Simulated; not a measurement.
Values are calculated unless marked as measured or tabulated.
Ionisation ladder of technetium, from Tc I to Tc XXII. Each ion is in the ground configuration listed by NIST, and IE = E(next ion) - E(this ion). Code: a radial shooting solver on a logarithmic mesh with Libxc functionals. Model: scalar-relativistic Kohn-Sham, PBE, spin-polarised, spherical densities, finite nucleus; open shells are filled with parallel spins first (spin-orbit coupling, left out, can overturn this in heavy ions); Fermi nuclear charge, rms radius 4.4112 fm.

Tc I: configuration [Kr] 4d5 5s2; IE, Delta-SCF (eV) 6.866; -e(HOMO) (eV) 4.242; HOMO 5s down; IE, NIST (eV) 7.119; kind exp.; error (eV) -0.253
Tc II: configuration [Kr] 4d5 5s1; IE, Delta-SCF (eV) 15.600; -e(HOMO) (eV) 12.157; HOMO 5s up; IE, NIST (eV) 15.260; kind semi-emp.; error (eV) +0.340
Tc III: configuration [Kr] 4d5; IE, Delta-SCF (eV) 30.027; -e(HOMO) (eV) 23.819; HOMO 4d up; IE, NIST (eV) 29.550; kind semi-emp.; error (eV) +0.477
Tc IV: configuration [Kr] 4d4; IE, Delta-SCF (eV) 43.279; -e(HOMO) (eV) 36.457; HOMO 4d up; IE, NIST (eV) 41; kind theory; error (eV) +2.279
Tc V: configuration [Kr] 4d3; IE, Delta-SCF (eV) 57.622; -e(HOMO) (eV) 50.289; HOMO 4d up; IE, NIST (eV) 57; kind theory; error (eV) +0.622
Tc VI: configuration [Kr] 4d2; IE, Delta-SCF (eV) 72.891; -e(HOMO) (eV) 65.120; HOMO 4d up; IE, NIST (eV) 72; kind theory; error (eV) +0.891
Tc VII: configuration [Kr] 4d1; IE, Delta-SCF (eV) 88.950; -e(HOMO) (eV) 80.808; HOMO 4d up; IE, NIST (eV) 88; kind theory; error (eV) +0.950
Tc VIII: configuration [Kr]; IE, Delta-SCF (eV) 151.91; -e(HOMO) (eV) 142.26; HOMO 4p; IE, NIST (eV) 150; kind theory; error (eV) +1.9
Tc IX: configuration [Ar] 3d10 4s2 4p5; IE, Delta-SCF (eV) 171.47; -e(HOMO) (eV) 161.69; HOMO 4p down; IE, NIST (eV) 169; kind theory; error (eV) +2.5
Tc X: configuration [Ar] 3d10 4s2 4p4; IE, Delta-SCF (eV) 191.17; -e(HOMO) (eV) 181.36; HOMO 4p down; IE, NIST (eV) 190; kind theory; error (eV) +1.3
Tc XI: configuration [Ar] 3d10 4s2 4p3; IE, Delta-SCF (eV) 217.57; -e(HOMO) (eV) 207.03; HOMO 4p up; IE, NIST (eV) 214; kind theory; error (eV) +3.6
Tc XII: configuration [Ar] 3d10 4s2 4p2; IE, Delta-SCF (eV) 238.88; -e(HOMO) (eV) 228.26; HOMO 4p up; IE, NIST (eV) 239; kind theory; error (eV) -0.1
Tc XIII: configuration [Ar] 3d10 4s2 4p1; IE, Delta-SCF (eV) 260.20; -e(HOMO) (eV) 249.62; HOMO 4p up; IE, NIST (eV) 262.1; kind semi-emp.; error (eV) -1.9
Tc XIV: configuration [Ar] 3d10 4s2; IE, Delta-SCF (eV) 315.51; -e(HOMO) (eV) 304.34; HOMO 4s; IE, NIST (eV) 311; kind theory; error (eV) +4.5
Tc XV: configuration [Ar] 3d10 4s1; IE, Delta-SCF (eV) 341.13; -e(HOMO) (eV) 329.71; HOMO 4s up; IE, NIST (eV) 338.6; kind semi-emp.; error (eV) +2.6
Tc XVI: configuration [Ar] 3d10; IE, Delta-SCF (eV) 606.06; -e(HOMO) (eV) 579.64; HOMO 3d; IE, NIST (eV) 604; kind theory; error (eV) +2.1
Tc XVII: configuration [Ar] 3d9; IE, Delta-SCF (eV) 660.13; -e(HOMO) (eV) 633.01; HOMO 3d down; IE, NIST (eV) 655; kind theory; error (eV) +5.1
Tc XVIII: configuration [Ar] 3d8; IE, Delta-SCF (eV) 715.60; -e(HOMO) (eV) 687.80; HOMO 3d down; IE, NIST (eV) 713; kind theory; error (eV) +2.6
Tc XIX: configuration [Ar] 3d7; IE, Delta-SCF (eV) 772.36; -e(HOMO) (eV) 743.94; HOMO 3d down; IE, NIST (eV) 773; kind theory; error (eV) -0.6
Tc XX: configuration [Ar] 3d6; IE, Delta-SCF (eV) 830.29; -e(HOMO) (eV) 801.32; HOMO 3d down; IE, NIST (eV) 829; kind theory; error (eV) +1.3
Tc XXI: configuration [Ar] 3d5; IE, Delta-SCF (eV) 907.14; -e(HOMO) (eV) 876.52; HOMO 3d up; IE, NIST (eV) 904; kind theory; error (eV) +3.1
Tc XXII: configuration [Ar] 3d4; IE, Delta-SCF (eV) 969.66; -e(HOMO) (eV) 938.38; HOMO 3d up; IE, NIST (eV) 968; kind theory; error (eV) +1.7

Reference values: NIST Atomic Spectra Database (exp. = measured, semi-emp. = semi-empirical, theory = theoretical value adopted there). The ionisation energy per charge of the ion left behind rises most, in proportion, at Tc XVI ([Ar] 3d10), from 22.742 to 37.879 eV. Against the entries that are not theoretical the mean signed error is +0.1 % and the largest -3.6 %. Open shells are spherical and high-spin; term and fine-structure splittings are not resolved.

Time and hardware: 23 timed runs behind this took 0.12 to 2.9 s of wall time each (median 0.15 s), on one thread (processor not recorded).
